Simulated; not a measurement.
The gradient vanishes at this geometry of CFCl.

```xyz
3

C      0.0000     0.0000     0.3892
F      0.0000     0.0000     1.6550
Cl     0.0000     0.0000    -2.0441
```
Charge 0, spin multiplicity 1.

Problem. Is this stationary point a minimum or a saddle point for PBE/def2-TZVP, restricted? Give the evidence from the Hessian.

Solution. Saddle of order 2, 661i, 661i cm⁻¹. Harmonic wavenumbers (cm⁻¹): 661i, 661i, 231, 1150. The lowest imaginary mode moves mainly C1. Stepping along it and relaxing lowers the energy by 298.6 kJ/mol: it rearranges (formed C1–Cl3), and the centre is bent, 107°, SMILES F[C]Cl (that point against this one: C–Cl 1.77 against 2.43 Å; C–F 1.31 against 1.27 Å; sorted bond angles differing by up to 73°), and the point group is then Cs (minimum). At the end point: The multiplicity was held at 1; other spin states were not compared, and one may lie lower.
